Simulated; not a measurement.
## Interaction energy ladder

The pair of Ag⁺ (SMILES [Ag+], atom 1) and CH2O2 (SMILES OC=O, atoms 2–6), both closed shells, in one local arrangement (a lower one may exist), relaxed at PBE0-D4/def2-TZVP:

```json
{"atom": "Ag1", "x (Å)": "0.4401", "y (Å)": "-0.4143", "z (Å)": "-2.6133"}
{"atom": "O2", "x (Å)": "0.1192", "y (Å)": "0.9809", "z (Å)": "0.2852"}
{"atom": "C3", "x (Å)": "-0.1300", "y (Å)": "-0.2973", "z (Å)": "0.3914"}
{"atom": "O4", "x (Å)": "-0.0705", "y (Å)": "-1.0308", "z (Å)": "-0.5739"}
{"atom": "H5", "x (Å)": "0.0361", "y (Å)": "1.4491", "z (Å)": "1.1292"}
{"atom": "H6", "x (Å)": "-0.3950", "y (Å)": "-0.6876", "z (Å)": "1.3813"}
```

Program: an electronic-structure code. Basis: def2-TZVPPD, with def2-QZVPPD for the basis limit. Cores are frozen in the correlated methods. Filled d shells of the heavier atoms are correlated. Core potentials replace the inner electrons of the atoms past krypton. B3LYP uses VWN-RPA correlation. Extrapolation: Hartree–Fock as exp(−7.88 √X), correlation as X^−2.97. Interaction energies count from these two fragments, frozen as in the pair, with the counterpoise correction; negative means bound.

Question: What is the interaction energy by CCSD(T) at an estimated basis limit (MP2 extrapolated from triple and quadruple zeta, plus CCSD(T) − MP2 in triple zeta)? (To be estimated.)

Answer: By the calculation: -40.22 kcal/mol. Hartree–Fock alone gives -32.24 kcal/mol at the basis limit. It counts from the two fragments frozen as in the pair.

The same quantity by other methods in triple zeta, and each one's difference from that estimate:
| method | E_int (kcal/mol) | difference |
| --- | --- | --- |
| PBE-D4 | -43.90 | -3.68 |
| revPBE-D4 | -41.02 | -0.80 |
| BLYP-D4 | -43.93 | -3.71 |
| r2SCAN-D4 | -44.63 | -4.41 |
| B97M-V | -42.78 | -2.56 |
| PBE0-D4 | -41.16 | -0.94 |
| B3LYP-D4 | -42.13 | -1.91 |
| HSE06-D4 | -41.07 | -0.85 |
| wB97X-V | -40.13 | 0.09 |
| wB97M-V | -39.88 | 0.34 |
| B2PLYP | -39.32 | 0.90 |
| HF | -31.86 | 8.36 |
| MP2 | -37.85 | 2.37 |
| CCSD | -36.39 | 3.83 |
| CCSD(T) | -37.11 | 3.11 |
Differences are method less estimate.

Question: Which atoms make the shortest contact between the fragments?

Answer: Ag1 and O4, 2.19 Å apart.

Energy to bend the free fragments (PBE0-D4 minima) into their shapes in the pair, CCSD(T)/def2-TZVPPD: CH2O2 1.39 kcal/mol. This must be added to the interaction energy to get the binding energy from relaxed fragments.

Basis-set superposition shift (counterpoise-corrected less uncorrected): CCSD(T) 1.95; MP2 1.83; HF 0.06; PBE0-D4 0.07; wB97M-V 0.09 kcal/mol.

No T1 diagnostic of these runs exceeds 0.018.

For scale, one of the runs: CCSD(T)/def2-TZVPPD, 207 basis functions, launched by `dft run in.yaml --threads 4 --pin off --events-out ev --progress --plain --max-ram 9574MiB`. Time: 34 s of wall clock on 4 CPU threads of an Intel Xeon 6975P-C; the host was shared. Peak host memory: 3.7 GiB.
